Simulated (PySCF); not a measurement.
Cartesian coordinates (Å):
```xyz
4

B     -0.1914    -0.6002    -0.4006
S      1.0438     0.4734    -0.0156
H      0.1808     1.4973    -0.2995
H     -1.0332    -1.3705    -0.6623
```
Charge +1, spin multiplicity 1.

What HOMO, LUMO, HOMO–LUMO gap and total energy does B3LYP-D3(BJ)/def2-TZVP (PySCF) give?


```
Item                  Value
-------------  ------------
HOMO              -15.76 eV
LUMO               -9.66 eV
HOMO–LUMO gap       6.10 eV
total energy   -423.9505 Ha
```
